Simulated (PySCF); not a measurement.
Ligands exchanged one at a time, Ga N(CH3)2-I. Gas-phase values, no solvent. One relaxed conformer stands for each flexible species; it need not be the lowest. Strings in code marks are SMILES.

The T1 excitation (TDA) from two functionals at the same geometries (PBE0-D3(BJ)/def2-SVP), both in PySCF: PBE-D3(BJ)/def2-TZVP and ωB97X-D3(BJ)/def2-TZVP. Excitations are Tamm–Dancoff values on a coarser integration grid. The basis has no diffuse functions, so Rydberg states are missing or too high.

```csv
species,ωB97X-D3(BJ)/def2-TZVP (eV)
0 of 3 N(CH3)2 replaced by I,5.24
2 of 3 N(CH3)2 replaced by I (`[I][Ga]([I])[N](C)C` (C–N–Ga–I torsion 0°)),4.54
3 of 3 N(CH3)2 replaced by I,4.35
```

### Question
What does PBE-D3(BJ)/def2-TZVP give for each?

### Answer

- 0 of 3 N(CH3)2 replaced by I: 3.89
- 2 of 3 N(CH3)2 replaced by I (`[I][Ga]([I])[N](C)C` (C–N–Ga–I torsion 0°)): 2.99
- 3 of 3 N(CH3)2 replaced by I: 3.20
Over these rows, drawn at random from the members with no instability flagged (it was tested for open shells, ions and some series alone), PBE minus ωB97X-D3(BJ): mean -1.35 eV, from -1.55 eV to -1.15 eV.
